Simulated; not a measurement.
Results of a calculation; reference values are marked as such.
These are the eigenvalues of the occupied orbitals of an atom or ion with whole-number occupations (eV). Level of theory: Dirac Kohn-Sham, LDA (Slater exchange, Perdew-Zunger correlation), spin-unpolarised, spherical densities, finite nucleus; Fermi nuclear charge, rms radius of each element as measured or else 0.836 A^(1/3) + 0.57 fm (a radial shooting solver on a logarithmic mesh with Libxc functionals).

| orbital | eigenvalue |
|---|---|
| 1s1/2 | -101357.1 |
| 2s1/2 | -18798.31 |
| 2p1/2 | -18123.46 |
| 2p3/2 | -15217.40 |
| 3s1/2 | -4880.187 |
| 3p1/2 | -4570.587 |
| 3p3/2 | -3910.671 |
| 3d3/2 | -3404.149 |
| 3d5/2 | -3266.376 |
| 4s1/2 | -1420.782 |
| 4p1/2 | -1283.130 |
| 4p3/2 | -1114.964 |
| 4d3/2 | -891.0076 |
| 4d5/2 | -859.5388 |
| 4f5/2 | -566.0720 |
| 4f7/2 | -558.2446 |
| 5s1/2 | -521.9416 |
| 5p1/2 | -468.6314 |
| 5p3/2 | -426.7651 |
| 5d3/2 | -344.6122 |
| 5d5/2 | -337.5014 |
| 6p1/2 | -241.7931 |
| 6p3/2 | -226.8082 |

Which element is it, and in what charge state? The configuration may be excited. Open shells, if any, are shared by 2j + 1.

Answer. Z = 87, francium, charge +16: Fr16+ in [Xe] 4f14 5d2 6p1. The list shows which subshells hold electrons but not how many an open one holds; the 1s level, -3724.8 hartree, gives Z - s = 86.3 by -(Z - s)^2/2, which with screening and relativity narrows Z to a few neighbours, and the depths of the outer levels then fix element, charge and occupations together.

Time and hardware: the run behind this took 0.09 s (wall time) on one thread (processor not recorded).
